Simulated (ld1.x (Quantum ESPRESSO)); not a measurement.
# europium PAW: all-electron and pseudo phase curves

```json
{"Element": "europium (Eu)", "Generator": "ld1.x (Quantum ESPRESSO) 7.5", "Type": "PAW", "Functional": "PBEsol", "Relativity": "scalar-relativistic", "Frozen core": "[Kr] 4d10", "Valence charge": "17", "Reference configuration": "4f7 5s2 5p6 5d0 6s2 6p0", "Partial waves": "5s (bound): rcut 1.75, rcutus 2.30 bohr; 6s (bound): rcut 1.75, rcutus 2.30 bohr; 5p (bound): rcut 2.80, rcutus 3.05 bohr; 6p (bound, empty): rcut 2.80, rcutus 3.05 bohr; 5d (bound, empty): rcut 2.05, rcutus 2.80 bohr; 5d channel at 0.5 Ry: rcut 2.05, rcutus 2.80 bohr; 4f (bound): rcut 0.85, rcutus 1.10 bohr; 4f channel at 1.8 Ry: rcut 0.85, rcutus 1.10 bohr", "Local potential": "all-electron potential smoothed inside 1.45 bohr (lloc = -2)", "Core correction": "a·sin(br)/r model core, default radius (ld1.x builds one for every PAW set, though the input has nlcc=.false.)", "Augmentation charge": "PSQ, radius 0.85 bohr"}
```

The phase is arctan(r·u′/u) with u = r·R(r), unwrapped; energies in Ry, scanned from -5 to 5 Ry. A pole is an energy at which the radial function vanishes at the test radius. The pseudo phase is shifted by a multiple of π to meet the all-electron one at the reference energy, and phase errors are pseudo minus all-electron; the curves can meet again beyond the range given. Levels narrower than the energy grid can be missing from the lists of poles.

Problem. For each channel, where are the poles, and over which energies does the pseudopotential scatter like the atom?

Solution.

```json
{"channel": "s", "radius (bohr)": "3.28", "reference energy (Ry)": "-0.27", "poles, all-electron": "-3.26, 1.65", "poles, pseudo": "-3.26, 1.61, 4.06", "unbroken range about the reference energy with phases within 0.05 rad": "below 2.8", "phase error 1 Ry above the reference energy (rad)": "-0.002"}
{"channel": "p", "radius (bohr)": "3.28", "reference energy (Ry)": "-0.09", "poles, all-electron": "-1.67, 2.73", "poles, pseudo": "-2.12, -1.67, 2.07", "unbroken range about the reference energy with phases within 0.05 rad": "-1.8 to 0.4", "phase error 1 Ry above the reference energy (rad)": "-0.165"}
{"channel": "d", "radius (bohr)": "3.28", "reference energy (Ry)": "-0.12", "poles, all-electron": "0.45, 4.69", "poles, pseudo": "0.45, 4.38", "unbroken range about the reference energy with phases within 0.05 rad": "below 2.1", "phase error 1 Ry above the reference energy (rad)": "-0.000"}
{"channel": "f", "radius (bohr)": "3.28", "reference energy (Ry)": "-0.20", "poles, all-electron": "-0.18, 2.81", "poles, pseudo": "-0.18, 2.81", "unbroken range about the reference energy with phases within 0.05 rad": "the whole range", "phase error 1 Ry above the reference energy (rad)": "+0.000"}
```

The ghost test of this file was not conclusive. Its overlap operator is not positive definite in a basis up to 400 Ry (lowest eigenvalue p -0.36), so the file is unfit for use: the generalised eigenproblem breaks down once the basis is large enough, and its test numbers describe a broken file.

Phases in the s channel:

```json
{"E (Ry)": "-5.00", "all-electron": "1.422", "pseudo": "1.422"}
{"E (Ry)": "-4.48", "all-electron": "1.410", "pseudo": "1.410"}
{"E (Ry)": "-3.96", "all-electron": "1.394", "pseudo": "1.394"}
{"E (Ry)": "-3.44", "all-electron": "1.337", "pseudo": "1.337"}
{"E (Ry)": "-2.92", "all-electron": "-1.752", "pseudo": "-1.752"}
{"E (Ry)": "-2.40", "all-electron": "-1.789", "pseudo": "-1.789"}
{"E (Ry)": "-1.88", "all-electron": "-1.833", "pseudo": "-1.833"}
{"E (Ry)": "-1.36", "all-electron": "-1.904", "pseudo": "-1.904"}
{"E (Ry)": "-0.84", "all-electron": "-2.057", "pseudo": "-2.057"}
{"E (Ry)": "-0.32", "all-electron": "-2.609", "pseudo": "-2.609"}
{"E (Ry)": "0.20", "all-electron": "-4.065", "pseudo": "-4.066"}
{"E (Ry)": "0.72", "all-electron": "-4.509", "pseudo": "-4.510"}
{"E (Ry)": "1.24", "all-electron": "-4.650", "pseudo": "-4.653"}
{"E (Ry)": "1.76", "all-electron": "-4.726", "pseudo": "-4.732"}
{"E (Ry)": "2.28", "all-electron": "-4.785", "pseudo": "-4.801"}
{"E (Ry)": "2.80", "all-electron": "-4.847", "pseudo": "-4.899"}
{"E (Ry)": "3.32", "all-electron": "-4.934", "pseudo": "-5.475"}
{"E (Ry)": "3.84", "all-electron": "-5.120", "pseudo": "-7.759"}
{"E (Ry)": "4.36", "all-electron": "-5.892", "pseudo": "-7.934"}
{"E (Ry)": "4.88", "all-electron": "-7.287", "pseudo": "-8.074"}
```

Time and hardware: the run behind this took 5.1 s on one thread (processor not recorded).
